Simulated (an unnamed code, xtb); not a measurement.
One start relaxed at several levels (xtb for GFN2-xTB, else the unnamed code in def2-TZVP; correlated levels with the program's default frozen cores; the unnamed code runs restricted): trisilane (intended: SMILES [SiH3][SiH2][SiH3]), every atom displaced at random, sigma 0.10 A.

```xyz
11

Si    -0.8467     1.4543    -0.9230
Si     0.7282    -0.1251    -0.5810
Si     0.3498    -1.4084     1.3319
H     -0.4074     2.2624    -2.3773
H     -1.9991     0.7058    -1.5879
H     -0.8967     2.3376     0.1513
H      2.1603     0.7246    -0.1062
H      1.0161    -1.0345    -1.4685
H     -1.0756    -2.0601     1.1260
H     -0.1137    -0.5544     2.4590
H      1.0847    -2.3024     1.9758
```
Charge 0, spin multiplicity 1.

MP2 started from a stationary point reached with PBE0/def2-TZVP. Bonds are judged by distance (1.2 times the sum of covalent radii, 1.32 for bridging hydrogen, 1.5 where pieces are held stiffly; atoms across a flat four-ring of two O, N, S or halogen bridges, and doubly bridged s-block atoms, are not joined).

| level | first stationary point | lowering from it (kcal/mol) | final structure | point group | Si–Si bonds (Å) | Si–H bonds (Å) | lowest mode (cm⁻¹) | rough cost (core-s, shared machine) |
|---|---|---|---|---|---|---|---|---|
| GFN2-xTB | minimum | 0.0 | same bonds | Cs (close to C2v) | 2.315 | 1.465 to 1.474 | 30 | - |
| PBE | minimum | 0.0 | same bonds | C2v | 2.349 | 1.497 to 1.500 | 85 | 100 |
| PBE0 | minimum | 0.0 | same bonds | C2v | 2.341 | 1.488 to 1.491 | 86 | 200 |
| MP2 | minimum | 0.0 | same bonds | C2v | ? | ? | 88 | 500 (from a pre-relaxed start) |

Q: Estimate the withheld MP2 entries.

A: 
- MP2, Si–Si bonds (Å): 2.347
- MP2, Si–H bonds (Å): 1.480 to 1.483
